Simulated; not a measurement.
Reaction (ligand exchange at the Si–C bond): `C[SiH2]CCF` + `NBCl` → `C[SiH2]NBCl` + `CCF`

Computed with an electronic-structure code on PBE0-D4/def2-TZVP structures; ΔE is electronic, products minus reactants. CCSD(T)/CBS is the MP2 limit (def2-TZVPP, def2-QZVPP) plus CCSD(T) − MP2 in def2-TZVPP, frozen cores. DFT in def2-TZVPP. Each species was taken in one conformer, which may not be the lowest.

`C[SiH2]CCF`:

Cartesian coordinates in Å:
```
C -1.875 0.266 0.692
Si -0.239 1.073 0.290
C 1.191 -0.156 0.192
C 1.187 -1.035 -1.035
F -0.017 -1.724 -1.135
H -2.669 1.013 0.763
H -1.821 -0.261 1.648
H -2.143 -0.457 -0.080
H 0.101 2.076 1.340
H -0.320 1.792 -1.014
H 2.125 0.418 0.197
H 1.202 -0.775 1.096
H 1.296 -0.442 -1.948
H 1.981 -1.787 -1.006
```

`NBCl`:

```xyz
6

N     0.467    0.273   -0.540
B    -0.479   -0.113    0.391
Cl   -0.128   -1.449    1.494
H     0.307    1.027   -1.186
H     1.366   -0.171   -0.630
H    -1.533    0.434    0.470
```

`C[SiH2]NBCl`:

```xyz
12

C    -1.549    1.117   -0.344
Si   -0.751   -0.503    0.108
N     0.916   -0.283    0.598
B     2.046   -0.694   -0.105
Cl    3.664   -0.368    0.536
H    -1.532    1.813    0.498
H    -2.594    0.962   -0.628
H    -1.031    1.585   -1.184
H    -1.491   -1.123    1.240
H    -0.727   -1.434   -1.046
H     1.085    0.196    1.473
H     1.963   -1.268   -1.146
```

`CCF`:

Cartesian coordinates in Å:
```
C 0.402 0.563 -0.337
C -0.415 -0.488 0.363
F -0.126 -1.740 -0.157
H 0.171 1.549 0.076
H 0.180 0.577 -1.406
H 1.469 0.376 -0.204
H -1.487 -0.318 0.230
H -0.195 -0.520 1.435
```

```
          level  ΔE (kJ/mol)
     r2SCAN0-D4        -54.8
CCSD/def2-TZVPP        -57.6
  MP2/CBS(def2)        -58.3
 CCSD/CBS(def2)        -58.0
```

What does CCSD(T)/CBS give? (Estimate.)

The calculation gave: -56.6 kJ/mol. The listed levels differ from it by 1.8, -1.0, -1.7, -1.4 kJ/mol.

Largest T1 diagnostic among the species: 0.011.

Leaving LDA and LC-ωPBE aside and taking each functional with its dispersion term where it has one, the values, not all of them listed here, spread over 12.4 kJ/mol, from BHLYP-D4 to PBE-D4. LDA lies +3.5 kJ/mol from PBE without D4. From BLYP to BHLYP (50 % exact exchange), in def2-TZVPP and without D4, ΔE moves by −4.7 kJ/mol. In def2-TZVPP, CCSD(T) changes the Hartree–Fock value by +11.9 kJ/mol (the triples alone add +1.3 kJ/mol) and MP2 changes it by +10.3 kJ/mol.

CCSD(T)/CBS has its own doubt, a few kJ/mol and more with outer-core shells, so smaller differences from it don't rank the levels.

Wall times of runs on species here (6 to 14 atoms): PBE-D4/def2-TZVPP single point (4 runs), 1.6 to 2.9 s each; PBE0-D4/def2-TZVPP single point (4 runs), 1.6 to 3.7 s each; BHLYP-D4/def2-TZVPP single point (4 runs), 1.6 to 3.6 s each; MP2/def2-QZVPP single point (4 runs), 10 to 31 s each; PBE0-D4/def2-TZVP relaxation (4 runs), 9.5 to 47 s each; PBE0-D4/def2-TZVP vibrational analysis (4 runs), 30 s to 3 min each. They ran on 2 to 4 threads of Arm Neoverse V1 or Arm Neoverse V2 (where recorded). Some hosts were shared, so the times are rough. The program was a development build.
